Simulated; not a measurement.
A nucleus of charge 14.4 with 14 electrons, configuration [Ne] 3s2 3p2.

Method: scalar-relativistic Kohn-Sham, SCAN, spin-polarised, spherical densities, finite nucleus; open shells are filled with parallel spins first; meta-GGA in the generalised Kohn-Sham scheme; Fermi nuclear charge, rms radius 3.1889 fm; computed with a radial shooting solver on a logarithmic mesh with Libxc functionals.

Energy parts (eV):
part                      energy
total                  -8440.243
kinetic                 8464.108
electron-nucleus      -20090.173
Hartree                 3776.422
exchange-correlation    -590.600

Orbitals (lengths in bohr, moments of r in powers of bohr; <r^-3> diverges for s and p1/2):
| orbital | occ. | eigenvalue (eV) | <r^-3> | <r^2> |
|---|---|---|---|---|
| 1s up | 1 | -1917.763 | - | 0.01574 |
| 1s down | 1 | -1917.494 | - | 0.01573 |
| 2s up | 1 | -160.7185 | - | 0.3545 |
| 2s down | 1 | -160.5466 | - | 0.3547 |
| 2p up | 3 | -112.6928 | 54.22 | 0.3324 |
| 2p down | 3 | -112.3720 | 54.10 | 0.3322 |
| 3s up | 1 | -16.7532 | - | 4.740 |
| 3s down | 1 | -14.1752 | - | 4.757 |
| 3p up | 2 | -8.5814 | 3.167 | 6.924 |

The highest occupied level is 3p up at -8.581 eV. Summed over all electrons, <r^2> = 26.08 bohr^2, which gives a Langevin (diamagnetic) susceptibility term of -20.7 x 10^-6 cm^3/mol. The electron density at the nucleus is 2093 e/bohr^3 (large components only).

Empty levels of this run are not shown, since the potential may be unsettled where no density lies.

Time and hardware: the run behind this took 1.6 s (wall time) on one thread (processor not recorded).
